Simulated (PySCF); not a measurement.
Isomers of C4H7O2P. The calculation used TDDFT wB97X-D/def2-SVPD, vertical, gas phase, core orbitals frozen in the response in PySCF. Geometries: GFN2-xTB; one conformer of each isolated species. Triplets are in the Tamm–Dancoff approximation.

A. `C=CP(=O)(O)C=C`
B. `CC#C[P@@](C)(=O)O`
C. `C#CC[P@@](C)(=O)O`

Lowest singlet levels (six at most, fewer where fewer were computed) with oscillator strengths:

1. 6.10 eV (f 0.000); 6.37 eV (f 0.001); 6.40 eV (f 0.001); 7.29 eV (f 0.015); 7.45 eV (f 0.007); 7.73 eV (f 0.030); T1 5.14 eV
2. 5.97 eV (f 0.004); 6.68 eV (f 0.002); 6.87 eV (f 0.424); 7.16 eV (f 0.028); 7.41 eV (f 0.017); 7.66 eV (f 0.103); T1 4.39 eV
3. 6.63 eV (f 0.001); 6.85 eV (f 0.020); 6.88 eV (f 0.003); 7.54 eV (f 0.005); 7.97 eV (f 0.034); 8.04 eV (f 0.030); T1 5.53 eV

Question: Match each spectrum to its molecule.

Answer: 1 = B, 2 = A, 3 = C.
- A: S1 at 5.97 eV, HOMO→LUMO (77%), HOMO-1→LUMO (19%); Löwdin shares by element: HOMO oxygen 46% or more, carbon 23% or more, phosphorus 11% (atoms not listed hold the other 20%); LUMO carbon 72% (atoms not listed hold the other 28%); HOMO -10.04 and LUMO 0.58 eV; point group Cs.
- B: S1 at 6.10 eV, HOMO→LUMO (52%), HOMO→LUMO+1 (10%), HOMO-1→LUMO+1 (8%); Löwdin shares by element: HOMO carbon 56% or more, oxygen 33% or more; LUMO carbon 47% or more, phosphorus 14%, oxygen 10% or more (atoms not listed hold the other 28%); HOMO -9.84 and LUMO 1.69 eV.
- C: S1 at 6.63 eV, HOMO-1→LUMO+1 (41%), HOMO→LUMO+2 (24%); Löwdin shares by element: HOMO carbon 52% or more, oxygen 26% or more (atoms not listed hold the other 22%); LUMO carbon 32% or more, oxygen 18% or more (atoms not listed hold the other 50%); HOMO -9.56 and LUMO 1.93 eV.
A and B have S1 within 0.14 eV of each other; their strongest listed levels stand at 6.87 eV (f 0.424) and 7.73 eV (f 0.030).

Cost: 3 timed runs behind this (TDDFT wB97X-D/def2-SVPD; inputs of 14 atoms) needed 35 to 44 s of wall time each, on one thread of Arm Neoverse V1 or Arm Neoverse V2. The hosts were shared, so the times are rough.
